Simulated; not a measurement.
The numbers below are computed, except where a source is named.
Sg3.9+, configuration [Ar] 3d(up 5, down 4.1) 4s2 4p6 4d10 4f14 5s2 5p6 5d10 5f14 6s2 6p6 6d3 (fractional occupations, a model configuration). Level of theory: scalar-relativistic Kohn-Sham, LDA (Slater exchange, Perdew-Wang correlation), spin-polarised, spherical densities, finite nucleus; open shells are filled with parallel spins first (spin-orbit coupling, left out, can overturn this in heavy ions); Fermi nuclear charge, rms radius 5.97 fm (estimated from 0.836 A^(1/3) + 0.57 fm) (a radial shooting solver on a logarithmic mesh with Libxc functionals).

Unscreened Slater integrals over Kohn-Sham orbitals (hartree). They are taken over the spin-up orbitals.

| integral | value |
|---|---|
| F0(6d,6d) | 0.49270 |
| F2(6d,6d) | 0.26782 |
| F4(6d,6d) | 0.18093 |
| F0(6d,5f) | 0.60787 |
| F2(6d,5f) | 0.18659 |
| F4(6d,5f) | 0.094398 |
| G1(6d,5f) | 0.072700 |
| G3(6d,5f) | 0.062590 |
| G5(6d,5f) | 0.049642 |
| F0(6d,6p) | 0.55920 |
| F2(6d,6p) | 0.27846 |
| G1(6d,6p) | 0.31314 |
| G3(6d,6p) | 0.19800 |
| F0(6d,6s) | 0.58781 |
| G2(6d,6s) | 0.15081 |
| F0(5f,5f) | 1.0929 |
| F2(5f,5f) | 0.55214 |
| F4(5f,5f) | 0.36548 |
| F6(5f,5f) | 0.27047 |
| F0(5f,6p) | 0.79228 |
| F2(5f,6p) | 0.32490 |
| G2(5f,6p) | 0.17103 |
| G4(5f,6p) | 0.13310 |
| F0(5f,6s) | 0.92929 |
| G3(5f,6s) | 0.25458 |
| F0(6p,6p) | 0.67953 |
| F2(6p,6p) | 0.37358 |
| F0(6p,6s) | 0.74454 |
| G1(6p,6s) | 0.44814 |
| F0(6s,6s) | 0.84452 |

Derived for the open shells (J is the average intra-shell exchange parameter used in DFT+U). 6d: Racah B = F2/49 - 5 F4/441 = 0.003414 hartree, C = 35 F4/441 = 0.01436 hartree, C/B = 4.21, F4/F2 = 0.676, J = (F2 + F4)/14 = 0.03205 hartree.

Time and hardware: the calculation behind this took 0.38 s (wall time) on one thread (processor not recorded).
